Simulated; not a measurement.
C2H7SSb, SMILES `[CH3][SbH][CH2]S`, relaxed with RKS PBE-D4/def2-SVP from a rough embedded geometry. The force threshold is 0.03 eV/Å; the program also tests the step.

Charge 0, multiplicity 1. Sb takes the def2 core potential.

Start:

```xyz
11

C     0.351   -1.700   -0.117
Sb   -1.311   -0.498    0.395
C    -0.462    1.197   -0.613
S     1.120    1.787    0.095
H     1.332   -1.280    0.179
H     0.374   -1.933   -1.249
H     0.263   -2.714    0.368
H    -0.579   -0.042    1.914
H    -1.226    2.072   -0.593
H    -0.325    0.975   -1.700
H     0.461    2.135    1.321
```

| step | energy (eV) | largest force (eV/Å) | largest move (Å) |
| --- | --- | --- | --- |
| 1 | -19547.5553 | 2.001 | 0.000 |
| 2 | -19547.7956 | 0.667 | 0.191 |
| 3 | -19547.8533 | 0.284 | 0.097 |
| 4 | -19547.8755 | 0.138 | 0.200 |
| 5 | -19547.8875 | 0.133 | 0.200 |
| 6 | -19547.8918 | 0.174 | 0.086 |
| 7 | -19547.8948 | 0.131 | 0.047 |
| 8 | -19547.8971 | 0.012 | 0.033 |

End:

```xyz
11

C     0.437   -1.727   -0.082
Sb   -1.409   -0.578    0.164
C    -0.535    1.321   -0.606
S     1.148    1.762   -0.072
H     1.294   -1.040    0.067
H     0.463   -2.153   -1.104
H     0.462   -2.550    0.657
H    -1.027   -0.128    1.803
H    -1.255    2.136   -0.387
H    -0.480    1.218   -1.709
H     0.901    1.739    1.269
```

It took 10 s on 4 threads of an Arm Neoverse V2 on a shared host, with 0.16 GiB of host memory at the peak.
